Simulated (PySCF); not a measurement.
Identify the unknown among the candidates.

All candidates are C5H8O2.

| technique | computed result |
| --- | --- |
| 13C NMR | chemical shifts (computed TMS as zero) by class: 213.8 (1 C), 73.3 (2 C), 46.8 (2 C) ppm [GIAO B97-2/pcSseg-2] |
| Dipole | 1.92 D [B97-2/pcSseg-2] |
| Rotational structure | rotational constants A, B, C: 4.634, 2.559, 1.821 GHz [PBE0-D3(BJ)/def2-TZVP] |
| 1H NMR | chemical shifts (computed TMS as zero) by class: 3.90 (4 H), 2.33 (4 H) ppm [GIAO B97-2/pcSseg-2] |
| NMR, other nuclei | isotropic shieldings of nuclei other than C and H, by class: -312 (1 O), 277 (1 O) ppm [GIAO B97-2/pcSseg-2] |

Gas-phase values; electronic properties from PySCF, density fitting. Levels stand in brackets. The structure is a single PBE0-D3(BJ)/def2-TZVP conformer in the gas phase; no vibrational or solvent corrections. NMR values are class means; diastereotopic atoms form classes of their own.

Problem. Which candidate is it?
A. `COC(=O)C1CC1`
B. `O=C1CCOCC1`
C. `C=CC(=O)OCC`

Solution. B. It is `O=C1CCOCC1`. Numbering: `[O:1]=[C:2]1[CH2:3][CH2:4][O:5][CH2:6][CH2:7]1`. Its formula, C5H8O2, gives 2 degrees of unsaturation: 1 ring and 1 π bond in the structure found. 5 carbons fall into 3 classes; from least to most shielded: ketone carbonyl carbon [C2] (213.8 ppm), ring sp3 carbon bound to oxygen [C4/C6] (73.3 ppm, 2 C), sp3 carbon next to a carbonyl [C3/C7] (46.8 ppm, 2 C). Hydrogen classes from least to most shielded: 4 H on 2 like atoms (sp3 carbon bound to oxygen), C4/C6 (3.90 ppm, a mean of values up to 0.8 ppm apart in this geometry), 4 H on 2 like atoms (sp3 carbon next to a carbonyl), C3/C7 (2.33 ppm). The other shieldings belong to: -312 ppm, ketone oxygen [O1]; 277 ppm, cyclic ether oxygen [O5]. The optimised geometry has point group Cs and is an asymmetric top.

The others, at the same levels:
- `C=CC(=O)OCC` fails: it has 5 carbon classes against 3; its computed 13C shifts are 172.7 (1 C), 140.7 (1 C), 137.0 (1 C), 65.0 (1 C), 16.1 (1 C) ppm, 1H shifts are 7.00 (1 H), 6.46 (1 H), 6.05 (1 H), 4.07 (2 H), 1.29 (3 H) ppm and rotational constant A is 8.265 GHz (against 4.634 GHz).
- `COC(=O)C1CC1` fails: it has 4 carbon classes against 3; its computed 13C shifts are 183.3 (1 C), 54.8 (1 C), 14.8 (1 C), 11.6 (2 C) ppm, 1H shifts are 3.61 (3 H), 1.53 (1 H), 1.00 (2 H), 0.71 (2 H) ppm and rotational constant A is 7.329 GHz (against 4.634 GHz).

Each candidate is one conformer, not necessarily the lowest. The conformers computed, where there is a choice (atom-mapped SMILES and torsion angles):
- `[CH2:1]=[CH:2][C:3](=[O:4])[O:5][CH2:6][CH3:7]`: C1–C2–C3–O4 -1°, C2–C3–O5–C6 180°, C3–O5–C6–C7 178°
- `[CH3:1][O:2][C:3](=[O:4])[CH:5]1[CH2:6][CH2:7]1`: C1–O2–C3–O4 0°, O2–C3–C5–C6 -148°

The conformers of `O=C1CCOCC1` aren't listed.

Wall times with 15 atoms in the input: B97-2/pcSseg-2 NMR shielding (3 runs), 57 to 63 s each; PBE0-D3(BJ)/def2-TZVP geometry optimisation (3 runs), 3.9 to 4.8 min each. They ran on one thread of various Arm Neoverse and Intel Xeon processors. Each time covers all that its run computed. The hosts were shared with other jobs.
